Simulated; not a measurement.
Values are calculated unless marked as measured or tabulated.
The mendelevium anion Md-, configuration [Rn] 5f14 7s2.

Code: a radial shooting solver on a logarithmic mesh with Libxc functionals. Model: scalar-relativistic Kohn-Sham, PBE, spin-polarised, spherical densities, point nucleus; hard spherical wall at 12 bohr.

Energy parts (eV):
| part | energy |
|---|---|
| total | -970195.12 |
| kinetic | 1199849.29 |
| electron-nucleus | -2511891.24 |
| Hartree | 357137.06 |
| exchange-correlation | -15290.22 |

Orbitals (lengths in bohr, moments of r in powers of bohr; <r^-3> diverges for s and p1/2; r(90%) holds 90 % of the orbital's charge):
orbital  occ.  eigenvalue (eV)  r(90%)  <r^-3>   <1/r>      <r^2>
1s          2        -146682.8  0.0221       -   148.2  0.0001975
2s          2        -28450.16  0.0776       -   34.91   0.002916
2p          6        -22684.26  0.0779   71580   27.27   0.002774
3s          2        -7379.659   0.188       -   12.70    0.01875
3p          6        -5814.935   0.202   18030   10.60    0.02106
3d         10        -4665.180   0.190    1817   9.712    0.01770
4s          2        -1968.731   0.392       -   5.563    0.08491
4p          6        -1460.617   0.433    4978   4.740     0.1023
4d         10        -1022.433   0.457   465.4   4.272     0.1105
4f         14        -582.1255   0.459   107.6   3.933     0.1041
5s          2        -444.9754   0.782       -   2.579     0.3446
5p          6        -281.8954   0.898    1295   2.176     0.4487
5d         10        -131.3256    1.06   101.7   1.827     0.6056
6s          2         -52.6716    1.76       -   1.077      1.708
6p          6         -16.6723    2.38   175.6  0.7981      2.992
7s          2           1.1737    7.38       -  0.2628      26.06
5f         14           4.1415    1.96   11.51   1.199      2.111

The highest occupied level is 5f at 4.142 eV. The pressure on the wall is 0.0538 GPa.

Empty levels of this run are not shown, since the potential may be unsettled where no density lies.

Cost: the run behind this needed 1.4 s (wall time) on one thread (processor not recorded).
